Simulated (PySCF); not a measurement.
Isomers of CH9NSSi2, one GFN2-xTB conformer each. Single-point energies are computed at PBE0/pcSseg-1 (PySCF, gas phase, no added dispersion term), electronic only.

```tsv
SMILES	GFN2-xTB relative energy (kcal/mol)
CS[SiH2]N[SiH3]	0.0
CS[SiH2][SiH2]N	28.0
```

Conformers: `[CH3:1][S:2][SiH2:3][NH:4][SiH3:5]` with C1–S2–Si3–N4 -177°, S2–Si3–N4–Si5 -175°; `[CH3:1][S:2][SiH2:3][SiH2:4][NH2:5]` with C1–S2–Si3–Si4 -177°, S2–Si3–Si4–N5 -177°, Si3–Si4–N5–H 52° and -170°.

Problem. What does PBE0/pcSseg-1 give for the same structures?

Solution. 
| SMILES | PBE0/pcSseg-1 E (Eh) | PBE0/pcSseg-1 (kcal/mol) | GFN2-xTB (kcal/mol) | point group |
| --- | --- | --- | --- | --- |
| CS[SiH2]N[SiH3] | -1074.95234 | 0.0 | 0.0 | – |
| CS[SiH2][SiH2]N | -1074.93345 | 11.9 | 28.0 | – |

Both levels put the same isomer lowest. As drawn, the higher has an Si–Si bond, which the lower lacks.

Problem. Which frontier levels, dipoles and rotational constants go with these structures?

Solution. 
```csv
SMILES,"HOMO (eV, PBE0/pcSseg-1)",LUMO (eV),dipole (D),"A, B, C (MHz)"
CS[SiH2]N[SiH3],-6.79,-0.23,0.83,"9769, 902.4, 846.8"
CS[SiH2][SiH2]N,-6.63,-0.61,2.09,"7563, 973.4, 885.8"
```

Timing: of two timed runs behind this (PBE0/pcSseg-1 NMR shielding; inputs of 14 atoms), the shorter needed 23 s of wall time and the longer 32 s, on one thread of Arm Neoverse V1 or Intel Xeon Platinum 8259CL. The hosts were shared with other jobs, which can slow a run.
